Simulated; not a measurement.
Species: Nb4+. Configuration: [Ar] 3d10 4s2 4p5 4d1 4f1 (not the ground configuration).

All-electron calculation, scalar-relativistic Kohn-Sham, LDA (Slater exchange, Perdew-Wang correlation), spin-polarised, spherical densities, finite nucleus; open shells are filled with parallel spins first (spin-orbit coupling, left out, can overturn this in heavy ions); Fermi nuclear charge, rms radius 4.324 fm. Program: a radial shooting solver on a logarithmic mesh with Libxc functionals.

Energy parts (Ry):
part                        energy
total                  -7620.38923
kinetic                 7844.18387
electron-nucleus      -18219.72958
Hartree                 2980.67064
exchange-correlation    -225.51416

Orbitals (lengths in bohr, moments of r in powers of bohr; <r^-3> diverges for s and p1/2):
orbital,occ.,eigenvalue (Ry),<r^4>,<r^-3>
1s up,1,-1384.629,8.018e-06,-
1s down,1,-1384.616,8.017e-06,-
2s up,1,-197.3467,0.001499,-
2s down,1,-197.3267,0.001499,-
2p up,3,-176.8092,0.001073,2344
2p down,3,-176.7883,0.001073,2344
3s up,1,-36.31137,0.07913,-
3s down,1,-36.28608,0.07894,-
3p up,3,-29.59684,0.08788,384.8
3p down,3,-29.56904,0.08756,385.0
3d up,5,-18.58728,0.09910,50.73
3d down,5,-18.55533,0.09829,50.79
4s up,1,-8.16554,2.988,-
4s down,1,-8.00697,2.970,-
4p up,3,-6.32220,4.476,60.01
4p down,2,-6.15808,4.466,60.46
4d up,1,-3.64099,12.25,5.396
4d down,0,-3.47509,12.54,5.390
4f up,1,-1.56920,120.3,0.1882
4f down,0,-1.44238,151.3,0.1687
5s up,0,-2.84903,70.05,-
5s down,0,-2.71813,73.81,-
5p up,0,-2.33062,112.8,13.06
5p down,0,-2.21295,121.9,12.49
5d up,0,-1.58812,301.8,1.318
5d down,0,-1.50273,344.6,1.213
5f up,0,-0.90514,1564,0.09541
5f down,0,-0.86061,1906,0.08735

The highest occupied level is 4f up at -21.350 eV. The configuration is held as typed, so some empty levels lie below it. The spin density at the nucleus is -1.690 e/bohr^3 (1s -0.374, 2s -0.152, 3s -0.094, 4s -1.070). Summed over all electrons, <r^2> = 26.90 bohr^2, which gives a Langevin (diamagnetic) susceptibility term of -21.3 x 10^-6 cm^3/mol. The density falls to 0.001 e/bohr^3 at r = 3.81 bohr.

Timing: the calculation behind this needed 0.21 s (wall time) on one thread (processor not recorded).
